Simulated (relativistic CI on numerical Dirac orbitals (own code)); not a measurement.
Method of calculation: Dirac-Coulomb-Breit CI, KLI orbitals optimised for each configuration, a model potential for QED, unscaled Slater integrals (own radial code, finite nucleus).

Configuration list (outside the closed core [Ar]): 3d10 4s, 3d10 4p, 3d10 4d, 3d10 4f, 3d10 5s, 3d10 5p, 3d10 5d, 3d10 5f, 3d10 5g, 3d9 4s2, 3d9 4p2, 3d8 4s 4p2, 3d10 6s, 3d9 4p 4d, 3d9 4s 4p, 3d10 6p, 3d8 4s 4d2, 3d9 4p 4f, 3d10 6d, 3d10 6f, 3d9 4d2, 3d8 4s 4f2, 3d9 4d 4f, 3d9 4s 4d, 3d10 7s, 3d9 4f2, 3d9 4s 4f, 3d10 8s, 3d8 4s2 4p, 3d8 4s2 4d, 3d9 4s 5s, 3d8 4s2 4f, 3d9 4s 5p, 3d8 4s 4p 4d, 3d9 4s 5d, 3d8 4s 4p 4f. Levels of other configurations are missing.

At this charge energies of transitions that change n are usually good to better than 1 %, and those within a shell (Δn = 0) to a few per cent.

Outline of the computed level scheme of Bh LXXIX. Lowest level of each configuration: 3d10 4s 2S_1/2 at 0.00 eV; 3d10 4p 2P°_1/2 at 195.56 eV; 3d10 4d 2D_3/2 at 1211.96 eV; 3d10 4f 2F°_5/2 at 1625.10 eV; 3d10 5s 2S_1/2 at 2851.85 eV; 3d10 5p 2P°_1/2 at 2946.59 eV; 3d10 5d 2D_3/2 at 3434.07 eV; 3d10 5f 2F°_5/2 at 3626.34 eV; 3d9 4s2 2D_5/2 at 3636.24 eV.

Some strong electric-dipole decays among the lowest 16 levels: 3d10 5f 2F°_7/2 → 3d10 4d 2D_5/2 (1.0e+14 s⁻¹); 3d10 5f 2F°_5/2 → 3d10 4d 2D_3/2 (9.5e+13 s⁻¹); 3d10 5s 2S_1/2 → 3d10 4p 2P°_3/2 (7.1e+13 s⁻¹); 3d10 5d 2D_5/2 → 3d10 4p 2P°_3/2 (5.1e+13 s⁻¹); 3d10 5p 2P°_1/2 → 3d10 4s 2S_1/2 (4.7e+13 s⁻¹); 3d10 5p 2P°_1/2 → 3d10 4d 2D_3/2 (3.8e+13 s⁻¹); 3d10 5s 2S_1/2 → 3d10 4p 2P°_1/2 (2.1e+13 s⁻¹); 3d10 5p 2P°_3/2 → 3d10 4d 2D_5/2 (1.9e+13 s⁻¹).

LS names give the leading component of a level, which can be under half, so a name can repeat, a term be missing and a line seem to break the LS rules.

Time and hardware: the run behind this took 5.2 s of wall time on one thread (processor not recorded).
